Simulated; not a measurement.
`[SiH3]C1BN1` + `[NH2][Sc]([OH])[O][SiH3]` → `[NH2][Sc]([O][SiH3])[O][SiH3]` + `B1CN1`  (ligand exchange at the Si–C bond)

Calculated with an electronic-structure code (gas phase, PBE0-D4/def2-TZVP geometries, no zero-point term in ΔE). CCSD(T)/CBS adds triple-zeta CCSD(T) − MP2 to the extrapolated MP2 energy (def2 sets, frozen cores). This one scheme is used for every species. Functionals use def2-TZVPP. For Sc outer-core shells are correlated without core-valence functions, which leaves a few kJ/mol of doubt a bond. Scalar relativity is left out up to krypton. One conformer a species, not always the lowest.

| level | ΔE (eV) |
| --- | --- |
| BHLYP-D4 | -1.31 |
| MP2/def2-SVP | -1.27 |

(1) What does CCSD(T)/CBS give? (Estimate.)

Largest T1 diagnostic among the species: 0.015.

Answers

(1) Computed: -1.22 eV. The listed levels differ from it by -0.09, -0.05 eV.

In def2-TZVPP, CCSD(T) changes the Hartree–Fock value by +0.23 eV (the triples alone add +0.03 eV) and MP2 changes it by +0.23 eV. Leaving LDA and LC-ωPBE aside and taking each functional with its dispersion term where it has one, the values, not all of them listed here, spread over 0.26 eV, from BHLYP-D4 to revPBE-D4. LDA lies +0.04 eV from PBE without D4. From BLYP to BHLYP (50 % exact exchange), in def2-TZVPP and without D4, ΔE moves by −0.13 eV.

CCSD(T)/CBS has its own doubt, a few kJ/mol and more with outer-core shells, so smaller differences from it don't rank the levels.

Wall-clock times of runs on species here (7 to 14 atoms): CCSD(T)/def2-SVP single point (4 runs), 0.65 to 6.5 s each on 2 threads, plus one NVIDIA H100 GPU for 2 of the runs; PBE0-D4/def2-TZVP vibrational analysis (4 runs), 29 s to 2.5 min each on 2 threads, plus one NVIDIA H100 GPU for 2 of the runs. They ran on various AMD EPYC, Arm Neoverse and Intel Xeon processors. The hosts and some GPUs were shared, so the times are rough. The program was a development build.
